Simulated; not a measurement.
Cost and result up the ladder for Cu(NCMe)(SH) (C₂H₄CuNS) (9 atoms). Charge 0, multiplicity 1. Geometry: PBE0-D4/def2-SVP.

```xyz
9

C    -0.6499   -0.5681    0.0162
C    -1.7423   -1.5050   -0.1329
Cu    1.6171    1.3864    0.3811
N     0.2222    0.1806    0.1380
S     3.2167    2.7732    0.7154
H    -2.1484   -1.7640    0.8558
H    -1.3888   -2.4228   -0.6250
H    -2.5424   -1.0577   -0.7406
H     3.4157    2.9772   -0.6081
```

The program on 2 threads of AMD EPYC 9R45 on a shared host. Times are rough, and most runs start from the orbitals of an earlier one. PBE0-D4/def2-TZVP serves as the yardstick here, not as an exact answer. Differences are given only for rows in sets of like size (and for xTB, whose basis is part of the method), since another set adds its own error. Binding counts from free atoms at the same level (C triplet, Cu doublet, N quartet, S triplet, H doublet; other spins of the atoms weren't run), without zero-point energy or a counterpoise term.

Correlated methods freeze 17 core orbitals. The rows differ in basis, and correlated rows in double-zeta sets carry the largest basis error. No other spin state of charge 0 was run.

Correlated methods converge slowly with the basis, most of all in double-zeta sets.

| level | functions | binding energy per atom (eV) | difference from PBE0-D4/def2-TZVP (eV) | remarks |
| --- | --- | --- | --- | --- |
| PBE-D4/def2-TZVP (with forces) | 199 | 4.02 | 0.13 | – |
| CCSD(T)/def2-SVP | 111 | 3.66 | – | test for broken spin undecided |
| PBE0-D4/def2-SVP | 111 | 3.94 | – | – |
| PBE-D4/def2-SVP | 111 | 4.09 | – | – |
| r2SCAN-D4/def2-TZVP | 199 | 3.91 | 0.03 | – |
| HF/def2-TZVP | 199 | 2.63 | -1.25 | – |
| PBE0-D4/def2-TZVP | 199 | 3.88 | 0.00 | – |
| B97M-V/def2-TZVP | 199 | 3.90 | 0.01 | – |
| MP2/def2-TZVP | 199 | 3.83 | -0.05 | test for broken spin undecided |
| r2SCANh-D4/def2-TZVP | 199 | 3.86 | -0.02 | – |

Q: Estimate how long each takes.

A: PBE-D4/def2-SVP 0.6 s; PBE0-D4/def2-SVP 0.9 s; HF/def2-TZVP 1.2 s; PBE-D4/def2-TZVP (with forces) 1.5 s; MP2/def2-TZVP 1.6 s; PBE0-D4/def2-TZVP 1.9 s; r2SCAN-D4/def2-TZVP 2.2 s; r2SCANh-D4/def2-TZVP 2.6 s; B97M-V/def2-TZVP 4.3 s; CCSD(T)/def2-SVP 4.5 s. On shared hardware such times vary by a factor of up to 3.
